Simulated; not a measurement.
Species: At XLI. Configuration: [Kr] 4d9. All-electron calculation, scalar-relativistic Kohn-Sham, PBE, spin-unpolarised, spherical densities, point nucleus. Program: a radial shooting solver on a logarithmic mesh with Libxc functionals.

Unscreened Slater integrals over Kohn-Sham orbitals (eV).

F0(4d,4d): 68.428
F2(4d,4d): 34.893
F4(4d,4d): 23.760
F0(4d,4p): 68.409
F2(4d,4p): 35.072
G1(4d,4p): 43.661
G3(4d,4p): 27.960
F0(4d,4s): 69.904
G2(4d,4s): 34.917
F0(4d,3d): 87.864
F2(4d,3d): 25.683
F4(4d,3d): 12.859
G0(4d,3d): 8.0732
G2(4d,3d): 10.330
G4(4d,3d): 8.1553
F0(4p,4p): 68.577
F2(4p,4p): 35.737
F0(4p,4s): 70.042
G1(4p,4s): 47.175
F0(4p,3d): 87.084
F2(4p,3d): 24.709
G1(4p,3d): 7.9225
G3(4p,3d): 8.0194
F0(4s,4s): 71.670
F0(4s,3d): 89.910
G2(4s,3d): 8.4744
F0(3d,3d): 162.78
F2(3d,3d): 83.235
F4(3d,3d): 53.622

Derived for the open shells (J is the average intra-shell exchange parameter used in DFT+U). 4d: Racah B = F2/49 - 5 F4/441 = 0.4427 eV, C = 35 F4/441 = 1.886 eV, C/B = 4.26, F4/F2 = 0.681, J = (F2 + F4)/14 = 4.189 eV.

Timing: the run behind this took 0.12 s (wall time) on one thread (processor not recorded).
